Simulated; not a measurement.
Results of a calculation; reference values are marked as such.
Sr3+, configuration [Ar] 3d10 4s2 4p5. Level of theory: scalar-relativistic Kohn-Sham, LDA (Slater exchange, VWN5 correlation), spin-polarised, spherical densities, finite nucleus; open shells are filled with parallel spins first (spin-orbit coupling, left out, can overturn this in heavy ions); Fermi nuclear charge, rms radius 4.224 fm (a radial shooting solver on a logarithmic mesh with Libxc functionals).

Unscreened Slater integrals over Kohn-Sham orbitals (hartree). They are taken over the spin-up orbitals.

integral      value
F0(4p,4p)   0.60493
F2(4p,4p)   0.31946
F0(4p,4s)   0.63872
G1(4p,4s)   0.43173
F0(4p,3d)   0.78315
F2(4p,3d)   0.17576
G1(4p,3d)  0.058151
G3(4p,3d)  0.055079
F0(4s,4s)   0.67998
F0(4s,3d)   0.86544
G2(4s,3d)  0.073791
F0(3d,3d)    1.8355
F2(3d,3d)   0.89062
F4(3d,3d)   0.56283

Derived for the open shells (J is the average intra-shell exchange parameter used in DFT+U). 4p: J = F2/5 = 0.06389 hartree.

Timing: the run behind this took 0.17 s on one thread of Intel Xeon Platinum 8488C. The host was shared, so the time is rough.
